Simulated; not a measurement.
Mulliken charges of `CC#[N+][Cu-][SH]` from B3LYP/def2-TZVPP (PBE0-D4/def2-TZVP geometry).

```
atom   x (Å)   y (Å)   z (Å)  charge (e)
  C1   1.355  -1.758   0.602      -0.120
  C2   0.468  -0.704   0.171       0.015
  N3  -0.237   0.132  -0.173       0.105
 Cu4  -1.383   1.480  -0.729      -0.030
  S5  -2.725   2.987  -1.404      -0.449
  H6   0.941  -2.254   1.481       0.132
  H7   1.476  -2.489  -0.198       0.133
  H8   2.331  -1.340   0.854       0.132
  H9  -2.226   3.947  -0.606       0.082
```

**Question.** By hand: the dipole of these point charges (1 e Å = 4.8032 D).

**Answer.** Σ q r = (1.530, -1.653, 0.797) e Å, of length 2.389 e Å = 11.47 D.

**Question.** How does the dipole of the full density compare? (Estimate.)

**Answer.** Computed: (1.391, -1.487, 0.730) e Å, 10.39 D; the point charges give 1.10 times that, at 0° from its direction.

Point charges leave out the atoms' own dipoles, such as those of lone pairs, and Mulliken's split depends on the basis, so the close match here is no proof of good charges.

B3LYP here is the variant with VWN-RPA as its local correlation; programs differ in this.

Wall-clock times of runs on this molecule (9 atoms): PBE0-D4/def2-TZVPP single point, 1.8 s; PBE0-D4/def2-TZVP relaxation, 16 s; PBE0-D4/def2-TZVP vibrational analysis, 71 s. They ran on 4 threads of AMD EPYC 9R45. The hosts were shared, so the times are rough. The program was a development build.
